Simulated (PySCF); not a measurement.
From one molecule to another.

First species: C₄H₈F₂S.
InChI=1S/C4H8F2S/c1-3(7)2-4(5)6/h3-4,7H,2H2,1H3/t3-/m0/s1

Second species: CH₂BF₃S.
Numbering: `[BH2:1][S:2][C:3]([F:4])([F:5])[F:6]` (hydrogens: H7, H8 on B1)

Levels: wB97X-D/def2-SVPD for dipole moment, HOMO energy, LUMO energy, HOMO–LUMO gap, static isotropic polarisability and electronic spatial extent ⟨r²⟩ about the centre of nuclear charge; TDDFT wB97X-D/def2-SVPD for lowest singlet excitation; PBE0-D3(BJ)/def2-SVP for rotational constant A and rotational constant C. Geometries: PBE0-D3(BJ)/def2-SVP. Each structure is a single optimised conformer of the isolated species, non-relativistic unless stated. Electronic properties by PySCF.

Dipoles, sizes and rotational constants follow the conformer. The torsions of the flexible species, by atom-mapped SMILES:
- `[CH3:1][C@H:2]([SH:3])[CH2:4][CH:5]([F:6])[F:7]`: C1–C2–C4–C5 -170°, C2–C4–C5–F6 59°, H–S3–C2–C1 72°
- `[BH2:1][S:2][C:3]([F:4])([F:5])[F:6]`: B1–S2–C3–F4 60°

```
                                                         property   column X    column Y
                                                    dipole moment     1.03 D      2.39 D
                                                      HOMO energy  -10.86 eV    -9.03 eV
                                                      LUMO energy    0.03 eV     1.70 eV
                                                    HOMO–LUMO gap   10.89 eV    10.73 eV
                                        lowest singlet excitation    6.33 eV     5.59 eV
                                  static isotropic polarisability    50.5 au     72.2 au
electronic spatial extent ⟨r²⟩ about the centre of nuclear charge  599 bohr²  1128 bohr²
                                            rotational constant A  4.602 GHz   3.296 GHz
                                            rotational constant C  2.135 GHz   1.057 GHz
```

Question: Which column belongs to which species?

Answer: Column X is the second species and column Y the first. The first has 15 atoms and 66 electrons, the second 8 and 56.

Question: How does each property change from the first species to the second?

Answer: dipole moment -1.36 D; HOMO energy -1.83 eV; LUMO energy -1.67 eV; HOMO–LUMO gap +0.16 eV; lowest singlet excitation +0.74 eV; static isotropic polarisability -21.7 au; electronic spatial extent ⟨r²⟩ about the centre of nuclear charge -529 bohr²; rotational constant A +1.306 GHz; rotational constant C +1.078 GHz.

On the first: The dipole equals about 8.0 × 10⁻³⁰ C·m (1 D = 3.33564 × 10⁻³⁰ C·m).

On the second: The principal polarisabilities are 40.8, 48.8 and 61.8 au; their mean is the isotropic value. No computed singlet falls in the visible range (750 to 380 nm, 1.65 to 3.26 eV); S1 lies 3.07 eV above its blue end.

Wall times with 8 to 15 atoms in the input: PBE0-D3(BJ)/def2-SVP geometry optimisation (2 runs), 38 to 75 s each; TDDFT wB97X-D/def2-SVPD (2 runs), 60 to 62 s each. They ran on one thread (processor not recorded). The times give a sense of scale, and aren't a controlled comparison.
